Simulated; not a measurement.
Task: Coulomb parameter of the 4d shell of neutral rhodium in the model configuration [Kr] 4d6.5 5s1 5p1.5, as a second difference U = [E(n + 0.5) + E(n - 0.5) - 2 E(n)] / (0.5)^2 with all orbitals relaxed. "Bare": the charge of the atom changes with n. "Screened": the 5p shell takes up the change at fixed total charge, which measures U(4d,4d) + U(5p,5p) - 2 U(4d,5p). All-electron calculation, scalar-relativistic Kohn-Sham, r2SCAN, spin-unpolarised, spherical densities, finite nucleus; meta-GGA in the generalised Kohn-Sham scheme; Fermi nuclear charge, rms radius 4.4945 fm. Program: a radial shooting solver on a logarithmic mesh with Libxc functionals. Estimate both.

Result: U(bare) = 9.947 eV, U(screened by 5p) = 3.155 eV, against the Slater integral F0(4d,4d) = 17.094 eV with frozen orbitals. The step up makes a negative ion, whose loosely bound charge lowers the bare value.

Time and hardware: 5 timed runs behind this took 0.14 to 0.28 s of wall time each (median 0.14 s), on one thread of Arm Neoverse N1. The hosts were shared with other jobs.
